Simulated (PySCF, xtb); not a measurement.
Ga(H)2(F)(OH2) (FGaH₄O), SMILES O.[GaH2][F] (of its parts, which are bonded in the computed structure), neutral, multiplicity 1.

Harmonic wavenumbers (cm⁻¹) from GFN2-xTB run with xtb 6.7.1 at its own minimum, in rising order: 151, 166, 234, 247, 309, 339, 400, 453, 505, 661, 1412, 1766, 1790, 3466, 3530.

### Question
What does PBE-D3(BJ)/def2-TZVP (PySCF) give at its own minimum? (The exact figures need the calculation; the answer reports its results.)

### Answer
168, 266, 281, 354, 474, 557, 590, 640, 686, 738, 1580, 1927, 1961, 3478, 3718. Paired by order, the mean absolute difference is 133 cm⁻¹ and the zero-point energies are 22.1 and 24.9 kcal/mol.
